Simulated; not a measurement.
Input:

```yaml
crystal:
  periodic: [false, false, false]
  atoms:
    - { symbol: Al, position_ang: [-0.0625, 0.1889, 0.1009] }
    - { symbol: H, position_ang: [-1.3586, 0.7362, -1.3254] }
    - { symbol: C, position_ang: [1.1132, 1.7487, 0.3824] }
    - { symbol: C, position_ang: [-1.1076, -0.9852, 1.2978] }
    - { symbol: H, position_ang: [-0.6541, 0.1421, -1.6812] }
    - { symbol: As, position_ang: [0.753, -1.1424, -2.2282] }
    - { symbol: H, position_ang: [1.1063, 2.3706, -0.5219] }
    - { symbol: H, position_ang: [2.1592, 1.4693, 0.5577] }
    - { symbol: H, position_ang: [0.8214, 2.3994, 1.212] }
    - { symbol: H, position_ang: [-1.5583, -0.4645, 2.1491] }
    - { symbol: H, position_ang: [-0.5235, -1.8162, 1.7125] }
    - { symbol: H, position_ang: [-1.9345, -1.4364, 0.7336] }
    - { symbol: H, position_ang: [-0.1552, -2.1939, -1.6124] }
    - { symbol: H, position_ang: [1.4012, -1.0165, -0.7769] }
basis:
  gaussian: { orbitals: def2-SVP }
hamiltonian:
  xc: pbe0
  dispersion: d4
relax:
  f_tol: 0.15
  max_steps: 25
  restrain:
    - { distance: [0, 5], at: 2.4, k: 30.0 }
    - { distance: [4, 1], at: 0.62, k: 30.0 }
    - { distance: [0, 1], at: 2.82, k: 30.0 }
    - { distance: [4, 5], at: 2.8, k: 30.0 }
```

Run as:

```bash
$ dft run input.yaml --threads 4 --pin off --max-ram 5120MiB --backend cpu --events-out ev --progress --plain --runs-dir out
```

Hardware: 4 threads of Arm Neoverse N1, with other jobs on the host.

Q: Roughly how long does this run take, and how much memory?

A: 45 s, with a peak of 0.34 GiB, for 11 ionic steps.
